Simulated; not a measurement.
Computed with an electronic-structure code on PBE0-D4/def2-TZVP structures; ΔE is electronic, products minus reactants. CCSD(T)/CBS is the MP2 limit (def2-TZVPP, def2-QZVPP) plus CCSD(T) − MP2 in def2-TZVPP, frozen cores. Functionals use def2-TZVPP. For Ga outer-core shells are correlated without core-valence functions, which leaves a few kJ/mol of doubt a bond. Scalar relativity is left out up to krypton. Each species was taken in one conformer, which may not be the lowest.

Consider the redistribution: `CB(F)[CH2][AlH2]` + `[NH2][GaH][OH]` → `CB(N)F` + `[OH][GaH][CH2][AlH2]`.

**Question.** Is it downhill or uphill in electronic energy at CCSD(T)/CBS, and by how much? (Best estimate.)

**Answer.** The program gave: Downhill: ΔE = -65.4 kJ/mol.

**Question.** What do these levels give: r2SCAN-D4, B2PLYP, PBE, r2SCAN, MP2/def2-TZVPP, CCSD/def2-TZVPP, CCSD(T)/def2-TZVPP, HF/def2-QZVPP, SCS-MP2/def2-QZVPP, HF/CBS(def2), MP2/CBS(def2), CCSD/CBS(def2)? (Best estimate.)

**Answer.** Computed: r2SCAN-D4 -66.2, B2PLYP -66.4, PBE -68.0, r2SCAN -66.3, MP2/def2-TZVPP -65.3, CCSD/def2-TZVPP -65.2, CCSD(T)/def2-TZVPP -65.7, HF/def2-QZVPP -63.7, SCS-MP2/def2-QZVPP -63.8, HF/CBS(def2) -63.6, MP2/CBS(def2) -65.0, CCSD/CBS(def2) -65.0 kJ/mol.

Largest T1 diagnostic among the species: 0.014.

Wall-clock times of runs on species here (7 to 12 atoms): PBE0-D4/def2-TZVPP single point (4 runs), 1.8 to 5 s each; PBE0-D4/def2-TZVP vibrational analysis (3 runs), 56 s to 2.1 min each. They ran on 2 to 4 threads of various AMD EPYC and Arm Neoverse processors (where recorded). Some hosts were shared, and the program was a development build.
